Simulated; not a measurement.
Molecule: C₄H₈OSi, net charge 0, singlet state. SMILES: C=C(C)C(=O)[SiH3]
Structure (B3LYP-D3(BJ)/def2-TZVP minimum search):
```xyz
14

C     -2.1211     0.9251     0.3347
C     -1.1296     0.0477     0.1814
C     -1.3214    -1.4405     0.2425
C      0.2593     0.5711    -0.0635
O      0.4929     1.7625    -0.1450
Si     1.7624    -0.6414    -0.2607
H     -1.9205     1.9871     0.2806
H     -3.1400     0.6067     0.5153
H     -0.7215    -1.8879     1.0393
H     -2.3648    -1.6923     0.4272
H     -1.0200    -1.9200    -0.6925
H      1.9202    -1.4692     0.9597
H      1.5434    -1.5519    -1.4106
H      2.9636     0.1859    -0.4805
```

Wanted: vertical ionisation energy (to the doublet state of charge +1; each state is the SCF solution reached for its spin; the UHF <S^2> is 0.92 for the doublet (pure: 0.75); for the singlet the Hartree-Fock reference is unstable and T1 is 0.014), in eV. Correlated levels leave the core frozen unless marked. Open shells are spin-unrestricted. Spin-orbit coupling is left out. No relativistic terms. 

| level | program | vertical ionisation energy (eV) |
|---|---|---|
| HF/aug-cc-pV(D+d)Z | unnamed code | 7.79 |
| PBE0/def2-TZVPD | unnamed code | 8.85 |
| BHLYP/def2-TZVPD | unnamed code | 8.84 |
| CAM-B3LYP/def2-TZVPD | unnamed code | 9.00 |
| MP2/aug-cc-pV(D+d)Z | unnamed code | 9.61 |
| RI-MP2/aug-cc-pV(Q+d)Z | unnamed code | 9.84 |
| SCS-MP2/aug-cc-pV(D+d)Z | unnamed code | 9.56 |
| CCSD/aug-cc-pV(D+d)Z | unnamed code | 8.92 |
| CCSD(T)/aug-cc-pV(D+d)Z | unnamed code | 8.95 |
